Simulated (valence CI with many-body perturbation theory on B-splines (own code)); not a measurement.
The numbers below are computed, except where a source is named.
**Sensitivity of CI+MBPT for Cf XXVII**

Level of theory: configuration interaction combined with many-body perturbation theory (CI+MBPT): four valence electrons over a frozen Dirac-Fock core [Xe] 4f14, radial functions for each j: 6 s, 6 p, 5 d, 5 f, 1 g, with the one-electron correlation potential Σ1 (screened to all orders), the two-electron term Σ2, the three-electron term Σ3, Breit, model QED; selected single and double excitations, second order for the rest, scaled by the run's own slope (own B-spline code, finite nucleus).

The last digits are not significant, and no measured levels were compared; by estimate large intervals hold to a few tenths of a per cent, small ones and those within an open d or f shell to about a per cent. Only levels of the ground parity were solved; by the run's estimate the other parity begins above the list, which can be wrong where configurations are misplaced.

The reference run has the lowest level (5d3/2^4) J=0 and an ionisation energy of 746.208 eV. Its largest variational space holds 8471 state functions.

Levels are named by their leading jj configuration (3d3/2^4 stands for four electrons in 3d with j = 3/2), which in mixed levels can hold well under half, so a name can repeat and another be missing. Letters in brackets count levels of one name in rising energy.

Changed runs:
A. logarithmic knot step 0.27 → 0.2
B. factor on the speed of light 1 → 100; QED terms on → off
C. core polarisation of operators on → off
D. scale of Σ2 1 → -1 (bad on purpose)

Excitation energies of the reference run in cm⁻¹, and shifts in cm⁻¹:

```tsv
Level	Reference	A	C	D
(5d3/2^3 5d5/2) J=1	112691	+1.6	0	-806
(5d3/2^3 5d5/2) J=4	139311	+1.6	0	+3153
(5d3/2^3 5d5/2) J=2	142261	+2.0	0	+1335
(5d3/2^3 5d5/2) J=3	149059	+1.9	0	+2923
(5d3/2^2 5d5/2^2) J=0 [a]	244296	+2.8	0	-3024
(5d3/2^2 5d5/2^2) J=2 [a]	245333	+3.1	0	-971
(5d3/2^2 5d5/2^2) J=4 [a]	251510	+3.1	0	+1010
(5d3/2^2 5d5/2^2) J=3 [a]	253439	+3.3	0	+1001
(5d3/2^2 5d5/2^2) J=5	263745	+3.3	0	+4056
(5d3/2^2 5d5/2^2) J=1	270709	+3.4	0	-276
(5d3/2^2 5d5/2^2) J=6	271626	+3.3	0	+5901
(5d3/2^2 5d5/2^2) J=3 [b]	278225	+3.5	0	+2593
Ionisation energy (eV)	746.208	+0.0041	0	-3.128
```

No effect on these energies: C.

Run B ends with another lowest level, (5d3/2^2 5d5/2^2) J=0, and an ionisation energy of 741.259 eV.

Cost: 5 timed runs behind this needed 48 to 68 s of wall time each (median 56 s), on one thread of AMD EPYC 7R32 (Zen 2). The hosts were shared with other jobs, which can slow a run.
